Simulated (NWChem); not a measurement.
|  | SMILES | formula | geometry optimised at |
|---|---|---|---|
| A | [OH][GeH2][F] | GeH3OF | PBE-D3(BJ)/def2-SVP |
| B | [NH2][GeH3] | GeNH5 | PBE-D3(BJ)/def2-SVP |
| C | [OH][Ca][SH] | CaH2SO | PBE0/def2-SVP |
| D | [OH][Al]([F])[SeH] | AlH2SeOF | PBE0/def2-SVP |

Task: Rank by dipole moment, lowest first, as NWChem gives it at SCAN/def2-TZVP. Flexible species stand in one conformer each, which need not be the lowest.

Result: B (1.24 D), D (1.52 D), A (1.98 D), C (4.07 D)
